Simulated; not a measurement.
Correlation energies from several functionals, in hartree. Species: Cs+ [Xe]; Ga+ [Ar] 3d10 4s2; Tb4+ [Xe] 4f7. All-electron calculation, non-relativistic Kohn-Sham, PBE, spin-polarised, spherical densities, point nucleus. Program: a radial shooting solver on a logarithmic mesh with Libxc functionals. Every spin shell is full or empty, so the densities are truly spherical. Functionals are evaluated on that one density, not self-consistently.

| functional | Cs+ | Ga+ | Tb4+ |
|---|---|---|---|
| PW92 | -5.2404 | -2.7139 | -6.2281 |
| VWN5 | -5.2627 | -2.7267 | -6.2547 |
| PZ | -5.2411 | -2.7101 | -6.2208 |
| Wigner | -2.8925 | -1.5957 | -3.2331 |
| Chachiyo | -5.1732 | -2.6731 | -6.1462 |
| PBEsol | -3.3312 | -1.6411 | -3.9917 |
| P86 | -3.3439 | -1.6283 | -4.0029 |
| revTPSS | -2.9853 | -1.4585 | -3.5800 |
| r2SCAN | -2.9562 | -1.4596 | -3.5859 |

Cost: 3 timed runs behind this took 0.22 to 0.31 s of wall time each, on one thread (processor not recorded).
